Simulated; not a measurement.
## Abstraction of Cl: AlClF2 + C3H7 → AlF2 + C3H7Cl

Species: AlClF2 `[F][Al]([F])[Cl]`, singlet; C3H7 (methylethyl) `C[CH]C`, doublet; AlF2 `[F][Al][F]`, doublet; C3H7Cl (2-chloropropane) `CC(C)Cl`, singlet. A radical takes Cl: the energy is the difference in strength between the Al–Cl bond broken and the C–Cl bond made.

Shapes, held fixed at every level: PBE0-D4/def2-TZVP. Programs: an electronic-structure code. The zero-point and thermal change to 298 K, harmonic and unscaled (PBE0-D4/def2-TZVP), is +8.1 kJ/mol.

(1) Estimate ΔH(298 K) of this reaction.

Results:

(1) The highest level, CCSD(T)/CBS estimate, gives ΔH(298 K) = +132.7 kJ/mol; the levels span +117.2 to +149.9. The column of differences is taken from that level and isn't an error. No measured value is set beside it here. Open shells run unrestricted. The CBS estimate extrapolates MP2 from def2-TZVPP and def2-QZVPP and adds CCSD(T) − MP2 in the triple-zeta set, cores frozen. Core time is wall time times threads, on shared x86 and Arm servers, and rough.

```tsv
level	kind	ΔH(298 K) (kJ/mol)	less CCSD(T)/CBS estimate	core time (sum over the molecules)
MP2/def2-SVP	perturbation theory	+132.9	+0.2	–
PBE-D4/def2-TZVPP	GGA	+117.2	-15.5	17 s
BHLYP-D4/def2-TZVPP	global hybrid	+149.9	+17.2	20 s
PBE0-D4/def2-TZVPP	global hybrid	+128.6	-4.1	19 s
r2SCAN0-D4/def2-TZVPP	global hybrid	+148.3	+15.6	34 s
wB97X-V/def2-TZVPP	range-separated hybrid	+134.9	+2.2	48 s
CCSD(T)/def2-SVP	coupled cluster or CI	+142.0	+9.3	22 s
CCSD(T)/CBS estimate	coupled cluster or CI	+132.7	0.0	31 min
```

Time and hardware: 28 of the runs behind this (inputs of 3 to 11 atoms) needed 0.45 s to 3.4 min of wall time each (median 3.3 s), on 2 to 4 threads of Arm Neoverse V1 (where recorded). Of these: PBE-D4/def2-TZVPP single point (4 runs), 0.85 to 3.8 s each; PBE0-D4/def2-TZVP vibrational analysis (4 runs), 5.5 s to 3.4 min each. This isn't a like-for-like benchmark. Some hosts were shared, so the times are rough. The program was a development build.
